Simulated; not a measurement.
Dispersion coefficients C6 (hartree bohr^6) between ground-configuration atoms and ions, from the Casimir-Polder integral (3/pi) of alpha_A(iw) alpha_B(iw). Calculated with a radial shooting solver on a logarithmic mesh with Libxc functionals: scalar-relativistic Kohn-Sham, PBE, spin-polarised, spherical densities, finite nucleus; open shells are filled with parallel spins first (spin-orbit coupling, left out, can overturn this in heavy ions); Fermi nuclear charge, rms radius of each element as measured or else 0.836 A^(1/3) + 0.57 fm. Response by self-consistent Sternheimer equations with the Hartree and adiabatic LDA kernel, the relativistic mass of each level held fixed and spin-orbit coupling left out. For heavy and open-shell atoms this level of theory can miss by tens of per cent.

| C6 | As3+ | Cr | Ho | Cf2+ | Li | Tb | Bh+ |
|---|---|---|---|---|---|---|---|
| As3+ | 20.73 |  |  |  |  |  |  |
| Cr | 93.40 | 581.9 |  |  |  |  |  |
| Ho | 169.1 | 1118 | 2170 |  |  |  |  |
| Cf2+ | 40.03 | 167.4 | 300.5 | 81.05 |  |  |  |
| Li | 93.43 | 733.1 | 1465 | 161.2 | 1076 |  |  |
| Tb | 177.8 | 1186 | 2307 | 315.8 | 1566 | 2453 |  |
| Bh+ | 83.70 | 404.0 | 740.5 | 158.7 | 424.7 | 780.2 | 343.1 |

Static polarisabilities (bohr^3): As3+ ([Ar] 3d10 4s2) 6.623, Cr ([Ar] 3d5 4s1) 70.15, Ho ([Xe] 4f11 6s2) 148.9, Cf2+ ([Rn] 5f10) 11.43, Li ([He] 2s1) 137.7, Tb ([Xe] 4f9 6s2) 161.0, Bh+ ([Rn] 5f14 6d4 7s2) 31.72. The combination rule 2 Ca Cb / ((alpha_b/alpha_a) Ca + (alpha_a/alpha_b) Cb) gives 83.21 for As3+-Bh+, against 83.70 from the integral.

Run times: 7 timed runs behind this needed 0.24 to 3.4 s of wall time each (median 2.5 s), on one thread (processor not recorded).
